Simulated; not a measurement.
Trial structure: Ge3H6, drawn as [GeH2]1[GeH2][GeH2]1.

```xyz
9

Ge    -1.0854    -0.8497    -0.1008
Ge     1.2824    -0.5152     0.0095
Ge    -0.1971     1.3649     0.0912
H     -1.6999    -1.3903     1.2156
H     -1.6003    -1.1930    -1.5219
H      1.9994    -0.6848    -1.3542
H      1.8996    -0.8821     1.3832
H     -0.3491     1.9763     1.5074
H     -0.2495     2.1737    -1.2301
```
Charge 0, spin multiplicity 1.

Problem. Where does a relaxation with PBE0/def2-TZVP, restricted as run take it?

Solution. After 5 energy evaluations the energy has fallen by 22.30 kJ/mol and the intended bonds are there. The end point (D3h): minimum.

Final geometry:
Distances (Å): Ge1–Ge2 2.435, Ge1–Ge3 2.435, Ge1–H4 1.533, Ge1–H5 1.533, Ge2–Ge3 2.435, Ge2–H6 1.533, Ge2–H7 1.533, Ge3–H8 1.533, Ge3–H9 1.533; angles (°): Ge2–Ge1–Ge3 60.0, Ge2–Ge1–H4 118.6, Ge2–Ge1–H5 118.6, Ge3–Ge1–H4 118.6, Ge3–Ge1–H5 118.6, H4–Ge1–H5 112.8, Ge1–Ge2–Ge3 60.0, Ge1–Ge2–H6 118.6, Ge1–Ge2–H7 118.6, Ge3–Ge2–H6 118.6, Ge3–Ge2–H7 118.6, H6–Ge2–H7 112.8, Ge1–Ge3–Ge2 60.0, Ge1–Ge3–H8 118.6, Ge1–Ge3–H9 118.6, Ge2–Ge3–H8 118.6, Ge2–Ge3–H9 118.6, H8–Ge3–H9 112.8.

Bonds are judged by distance (1.2 times the sum of covalent radii, 1.32 for bridging hydrogen, 1.5 where pieces are held stiffly; atoms across a flat four-ring of two O, N, S or halogen bridges, and doubly bridged s-block atoms, are not joined).
